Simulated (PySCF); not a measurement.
# Th⁵⁹⁺: ionisation energy

Th⁵⁹⁺ [Ar] 3d10 4s2 4p1 (2P) → Th⁶⁰⁺ [Ar] 3d10 4s2 (1S), as a difference of total energies. All numbers are calculated (PySCF 2.14, scalar relativity by spin-free X2C-1e, in an even-tempered Gaussian basis (18 s from 8.6 bohr⁻², ratio 2.5; 14 p from 11 bohr⁻², ratio 2.5; 7 d from 20 bohr⁻², ratio 2.5; 4 f from 53 bohr⁻², ratio 2.7; 4 g from 79 bohr⁻², ratio 2.7)). Correlated levels: outer shells: [Ne] frozen; virtual orbitals above 40 to 60 times the deepest correlated orbital energy dropped. The calculations carry no spin-orbit coupling.

| method | ionisation energy (eV) |
| --- | --- |
| UHF | 3822.9 |
| LDA | 3826.3 |
| PBE | 3825.7 |
| PBE0 | 3825.3 |
| r2SCAN | 3825.1 |
| MN15 | 3832.6 |
| TPSSh | 3824.9 |
| MP2 (outer shells) | 3824.0 |
| SCS-MP2 (outer shells) | 3823.9 |

A first-order spin-orbit estimate (lowest level to lowest level, LS coupling) adds 165.1 eV.

Breit and QED terms and the two-electron picture change are absent.

First order in ζ underestimates the shift of j = l − 1/2 levels at high Z.

For comparison: 4025 ± 7 eV (theoretical estimate listed by NIST; NIST Atomic Spectra Database, ionization energies).
